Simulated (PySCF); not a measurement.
# Computed properties of Al(H)3(AsH3) (AlAsH₆), SMILES [AlH3].[AsH3] (of its parts, which are bonded in the computed structure), neutral, multiplicity 1

Al(H)3(AsH3) (AlAsH₆), SMILES [AlH3].[AsH3] (of its parts, which are bonded in the computed structure), neutral, multiplicity 1. Coordinates come from a PBE0-D3(BJ)/def2-TZVP optimisation. The values are those of a single conformer. All values are computed for the isolated molecule unless a solvent is named; none is compared with measurement here.

**Structure.** The optimised structure has C3v symmetry. All 18 harmonic modes at PBE0-D3(BJ)/def2-TZVP (PySCF) are real, so it is a minimum.

**Vibrations.** The strongest infrared lines (harmonic, unscaled, degenerate partners summed) lie at 689 cm⁻¹ (687 km/mol, H 92 %), 1877 cm⁻¹ (495 km/mol, H 95 %), 756 cm⁻¹ (300 km/mol, H 96 %). The softest mode is at 113 cm⁻¹ and the zero-point energy is 27.6 kcal/mol.

**Electronic structure.** ωB97X/def2-TZVPD (PySCF) places the frontier levels at -10.33 and 1.16 eV, a gap of 11.49 eV, and gives a dipole moment of 3.90 D and a mean polarisability of 69.2 bohr³.

**Excitations.** TDDFT-M06-2X/def2-SVPD (PySCF) has S1 at 6.53 eV (190 nm, f = 0.000, dark); the most intense of the 10 singlets computed lies at 7.36 eV (f = 0.17). Strengths of degenerate partners are summed. T1 (TDA) is at 6.17 eV. No vertical singlet excitation falls in the visible range (under 3.1 eV).

**NMR.** GIAO shifts at PBE0/pcSseg-2 (PySCF) (non-relativistic, atoms alike by connectivity averaged): ¹H from 3.8 to 4.3 ppm against TMS.
